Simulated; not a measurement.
A structure relaxed at PBE-D4/def2-SVP, charge 0, singlet:

```xyz
53

C    -5.931    0.233   -4.838
C    -6.026   -0.908   -3.822
C    -4.664   -1.475   -3.408
C    -4.753   -2.609   -2.380
C    -3.410   -3.268   -2.029
C    -2.338   -2.335   -1.443
C    -2.740   -1.646   -0.134
C    -1.663   -0.730    0.465
C    -0.394   -1.453    0.936
C     0.600   -0.568    1.701
C     1.228    0.557    0.866
C     2.225    1.442    1.628
C     3.529    0.739    2.031
C     4.519    1.620    2.806
C     5.110    2.775    1.987
C     6.065    3.693    2.770
Si    7.716    2.968    3.282
Cl    8.998    4.501    3.830
Cl    8.561    1.934    1.696
Cl    7.578    1.668    4.892
H    -6.932    0.621   -5.119
H    -5.344    1.084   -4.435
H    -5.428   -0.100   -5.771
H    -6.652   -1.729   -4.238
H    -6.565   -0.556   -2.913
H    -4.126   -1.841   -4.313
H    -4.038   -0.647   -3.005
H    -5.440   -3.393   -2.770
H    -5.243   -2.226   -1.457
H    -2.999   -3.751   -2.943
H    -3.596   -4.096   -1.308
H    -1.413   -2.930   -1.281
H    -2.061   -1.558   -2.191
H    -3.022   -2.422    0.616
H    -3.660   -1.045   -0.302
H    -1.400    0.051   -0.284
H    -2.098   -0.180    1.330
H    -0.693   -2.304    1.588
H     0.127   -1.912    0.065
H     1.404   -1.214    2.116
H     0.088   -0.119    2.584
H     0.421    1.204    0.458
H     1.734    0.113   -0.023
H     1.732    1.845    2.543
H     2.461    2.328    1.000
H     3.293   -0.151    2.652
H     4.027    0.343    1.116
H     5.343    0.982    3.191
H     4.017    2.033    3.711
H     5.643    2.363    1.101
H     4.290    3.404    1.581
H     6.335    4.587    2.166
H     5.586    4.080    3.698
```

Give its formula, name or SMILES.

`CCCCCCCCCCCCCCCC[Si](Cl)(Cl)Cl`.

Summarise the bond lengths by kind (pairs closer than 1.2 times the sum of covalent radii, bridged metal pairs left out).

15 × C–C 1.53 to 1.54 Å; 3 × Cl–Si 2.07 Å; 1 × C–Si 1.87 Å; 33 × C–H 1.11 Å.

Single mean-field runs in def2-SVP are fitted with def2-universal-jkfit.

Time and hardware: the PBE-D4/def2-SVP relaxation behind this (53 atoms in its input) took 19 s of wall time on one NVIDIA H100 GPU, with 2 threads of AMD EPYC 7R13. Command: `dft run in.yaml --threads 2 --pin off --events-out ev --progress --plain --max-ram 22528MiB --backend cuda --devices 0, --max-vram 18GiB`. The host and GPU were shared, and the program was a development build.
